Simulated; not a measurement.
`C[Si](F)(F)[GeH3]` + `BNC` → `CN[BH][GeH3]` + `C[SiH](F)F`  (formal exchange of groups at a Ge–Si bond)

Calculated with an electronic-structure code (gas phase, PBE0-D4/def2-TZVP geometries, no zero-point term in ΔE). CBS: MP2 limit from def2 TZ/QZ plus the TZ coupled-cluster correction, frozen cores. For Ge outer-core shells are correlated without core-valence functions, which leaves a few kJ/mol of doubt a bond. Scalar relativity is left out up to krypton. One conformer a species, not always the lowest.

```
            species  CCSD(T)/def2-TZVPP energy (Eh)
`C[Si](F)(F)[GeH3]`                     -2605.93709
              `BNC`                      -121.12035
     `CN[BH][GeH3]`                     -2197.92443
       `C[SiH](F)F`                      -529.13024
```

Work out ΔE.

ΔE = (-2197.92443) + (-529.13024) − (-2605.93709) − (-121.12035) = 0.00277 Eh = +0.08 eV. CCSD(T)/CBS gives +0.08 eV.

Largest T1 diagnostic among the species: 0.013.

In def2-TZVPP, CCSD(T) changes the Hartree–Fock value by −0.05 eV (the triples alone add −0.01 eV) and MP2 changes it by −0.06 eV.

Wall times of runs on species here (8 to 12 atoms): PBE0-D4/def2-TZVPP single point (4 runs), 0.85 to 5 s each; PBE0-D4/def2-TZVP vibrational analysis (2 runs), 28 s to 2.1 min each. They ran on 2 to 4 threads of various AMD EPYC, Arm Neoverse and Intel Xeon processors. The hosts were shared, so the times are rough. The program was a development build.
